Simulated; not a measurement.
Species: the polonium ion Po+. Configuration: [Hg] 6p3. All-electron calculation, non-relativistic Kohn-Sham, LDA (Slater exchange, Perdew-Wang correlation), spin-polarised, spherical densities, point nucleus; open shells are filled with parallel spins first (spin-orbit coupling, left out, can overturn this in heavy ions); relativity is left out, which matters for an element this heavy. Program: a radial shooting solver on a logarithmic mesh with Libxc functionals. Some entries of the table are withheld. Estimate them.

orbital  occ.  eigenvalue (hartree)  <r^2> (bohr^2)
1s up       1             -3051.296       0.0004340
1s down     1             -3051.295       0.0004340
2s up       1             -517.5823        0.006715
2s down     1             -517.5815        0.006715
2p up       3             -499.0788        0.004941
2p down     3             -499.0774        0.004941
3s up       1             -125.0900         0.04113
3s down     1             -125.0888         0.04113
3p up       3             -116.2048         0.03770
3p down     3             -116.2035         0.03770
3d up       5             -99.56245         0.02881
3d down     5             -99.56122         0.02881
4s up       1             -28.72906          0.1924
4s down     1             -28.72696          0.1924
4p up       3             -24.78791          0.1955
4p down     3             -24.78570          0.1955
4d up       5             -17.47991          0.2005
4d down     5             -17.47760          0.2005
4f up       7              -7.51314          0.2095
4f down     7              -7.51070          0.2094
5s up       1              -5.33504          0.9105
5s down     1              -5.32913          0.9094
5p up       3              -3.96324             (1)
5p down     3              -3.95646             (2)
5d up       5              -1.69614           1.542
5d down     5              -1.68308           1.521
6s up       1              -0.80127           5.705
6s down     1              -0.74037           5.695
6p up       3              -0.50808           7.984
6p down     0              -0.44607           8.287

Answer. 
(1) 5p up <r^2> (bohr^2): 1.039
(2) 5p down <r^2> (bohr^2): 1.036

Run time: the run behind this needed 0.22 s (wall time) on one thread (processor not recorded).
